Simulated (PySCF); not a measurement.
Isomers of CH8Si3. Gas-phase values, no solvent. One relaxed conformer stands for each flexible species; it need not be the lowest. Strings in code marks are SMILES.

Delta-SCF ions had no search for a lower state. Excitations are Tamm–Dancoff values on a coarser integration grid. The basis has no diffuse functions, so Rydberg states are missing or too high.

A: `[SiH](=C)[SiH2][SiH3]` (C–Si–Si–Si torsion 111°)
B: `[SiH2]=[SiH]C[SiH3]` (Si–Si–C–Si torsion 71°)
C: `[SiH3][Si@@H]1C[SiH2]1`
D: `[SiH3]/[SiH]=[SiH]\C`

Question: Rank these by HOMO–LUMO gap (lowest first), as PBE-D3(BJ)/def2-TZVP // PBE0-D3(BJ)/def2-TZVP run with PySCF gives it.

Answer: B (2.46 eV), D (2.58 eV), A (3.24 eV), C (4.41 eV)
